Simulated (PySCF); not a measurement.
Computed with PySCF 2.14.0, delta-SCF UKS SCAN, pcX-2 on the ionised atom, pcseg-1 elsewhere, spin-free X2C. Geometries: PBE0-D3(BJ)/def2-SVP; isolated species, one conformer each. Values against the vacuum level.

(1) Order these sites by rising C 1s binding energy.
A. Carbon in `[AlH2][CH2][SiH3]`
B. C2 in `[O:1]=[CH:2][C:3]#[C:4][C:5]([F:6])([F:7])[F:8]`
C. C2 in `[CH3:1][C:2](=[O:3])[GeH2:4][C:5](=[O:6])[OH:7]`
D. C6 in `[SiH3:1][CH2:2][c:3]1[cH:4][n:5][cH:6][n:7]1[SiH3:8]`

(2) Rank by computed O 1s binding energy, lowest first.
A. Oxygen in `CC(=O)[SiH2]F`
B. O3 in `[CH3:1][C:2](=[O:3])[GeH2:4][C:5](=[O:6])[OH:7]`
C. Oxygen in `O=CC#CC(F)(F)F`
D. Oxygen in `N1BNBNB1[O][GeH3]`

Answers

(1) A (289.63 eV), D (291.33 eV), C (293.16 eV), B (294.98 eV).

The highest is bonded to O (double bond), C and H, the lowest to 2 H, Si and Al; the range is 5.35 eV.

(2) D (537.48 eV), B (537.89 eV), A (538.17 eV), C (538.85 eV).

The highest is bonded to C (double bond), the lowest to B and Ge; the range is 1.37 eV.

1 of these hole states is spin-contaminated (⟨S²⟩ 0.86, against 0.75; counted from 0.85) and less certain.

Timing: 6 timed runs behind this (inputs of 9 to 18 atoms) took 15 s to 1.9 min of wall time each (median 50 s), on one thread of various Arm Neoverse and Intel Xeon processors. The hosts were shared with other jobs, which can slow a run.
